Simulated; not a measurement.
Values are calculated unless marked as measured or tabulated.
Db II, 104 electrons, occupied as [Rn] 5f14 6d2 7s2 (the NIST ground configuration). Level of theory: scalar-relativistic Kohn-Sham, r2SCAN, spin-polarised, spherical densities, finite nucleus; open shells are filled with parallel spins first (spin-orbit coupling, left out, can overturn this in heavy ions); meta-GGA in the generalised Kohn-Sham scheme; Fermi nuclear charge, rms radius 5.96 fm (estimated from 0.836 A^(1/3) + 0.57 fm) (a radial shooting solver on a logarithmic mesh with Libxc functionals). Some entries of the table are withheld. Estimate them.

orbital,occ.,eigenvalue (eV),<r> (bohr),<r^2> (bohr^2)
1s down,1,-161804.0,0.01105,0.0001756
1s up,1,-161804.0,0.01105,0.0001756
2s up,1,-31982.49,0.04633,0.002574
2s down,1,-31982.43,0.04633,0.002574
2p up,3,-25064.62,0.04520,0.002515
2p down,3,-25064.57,0.04520,0.002515
3s down,1,-8430.959,0.1202,0.01659
3s up,1,-8430.956,0.1202,0.01659
3p down,3,-6560.328,0.1278,0.01900
3p up,3,-6560.327,0.1278,0.01900
3d up,5,-5260.168,0.1173,0.01608
3d down,5,-5260.143,0.1173,0.01608
4s up,1,-2327.677,0.2571,0.07460
4s down,1,-2327.646,0.2571,0.07460
4p up,3,-1719.069,0.2832,0.09102
4p down,3,-1719.048,0.2832,0.09102
4d up,5,-1221.149,0.2925,0.09830
4d down,5,-1221.119,0.2925,0.09830
4f up,7,-735.0147,0.2806,0.09110
4f down,7,-734.9848,0.2806,0.09109
5s up,1,-565.6363,0.5173,0.2990
5s down,1,-565.5356,0.5173,0.2991
5p up,3,-368.8604,0.5904,0.3910
5p down,3,-368.7884,0.5905,0.3911
5d up,5,-193.6163,0.6751,0.5171
5d down,5,-193.5677,0.6751,0.5170
6s up,1,-94.4451,1.116,1.391
6s down,1,-94.0155,1.110,1.377
6p up,3,(1),1.414,2.252
6p down,3,(2),1.401,2.208
5f up,7,-32.9326,0.8991,0.9665
5f down,7,-32.7006,0.8932,0.9510
7s up,1,-14.0585,2.863,9.178
7s down,1,-12.8366,2.975,9.927
6d up,2,(3),2.254,(4)
6d down,0,(5),2.300,(6)

Answer. 
(1) 6p up eigenvalue (eV): -47.1667
(2) 6p down eigenvalue (eV): -46.0379
(3) 6d up eigenvalue (eV): -11.3086
(4) 6d up <r^2> (bohr^2): 5.926
(5) 6d down eigenvalue (eV): -9.6532
(6) 6d down <r^2> (bohr^2): 6.229

Run time: the run behind this took 0.32 s (wall time) on one thread (processor not recorded).
